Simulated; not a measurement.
Gas-phase reaction in SMILES: [K][I] -> [K][I] as doublet, charge +1 + e-

Wanted: adiabatic ionisation energy (0 K, with zero-point energies), in eV. Terms: UHF or UKS for open shells; def2 sets with scalar-relativistic core potentials past Kr; STO-3G and 3-21G all-electron and non-relativistic; spin-orbit terms left out. Ab initio and DFT rows: single points at B3LYP-D3(BJ) geometries, with unscaled harmonic terms from B3LYP/6-31G* (LANL2DZ past Ar) at its own minima. The spin state of an ion or metal species was assumed, not searched.

```json
[
 {"species": "[K][I]", "coefficient": "-1", "E at B3LYP/STO-3G, Eh": "-7446.69171", "E at PBE/def2-TZVPD, Eh": "-897.48147", "zero-point energy, kcal/mol": "0.23"},
 {"species": "[K][I] as doublet, charge +1", "coefficient": "+1", "E at B3LYP/STO-3G, Eh": "-7446.49385", "E at PBE/def2-TZVPD, Eh": "-897.20423", "zero-point energy, kcal/mol": "0.08"}
]
```

 1 Eh = 27.2114 eV and 1 eV = 23.0605 kcal/mol.

Problem. Work the quantity out at each level.

Solution. 
- B3LYP/STO-3G: the sum of coefficient times E is 0.19786 Eh, or 5.384 eV; the zero-point energies add -0.007. Result: 5.38 eV.
- PBE/def2-TZVPD: the sum of coefficient times E is 0.27724 Eh, or 7.544 eV; the zero-point energies add -0.007. Result: 7.54 eV.
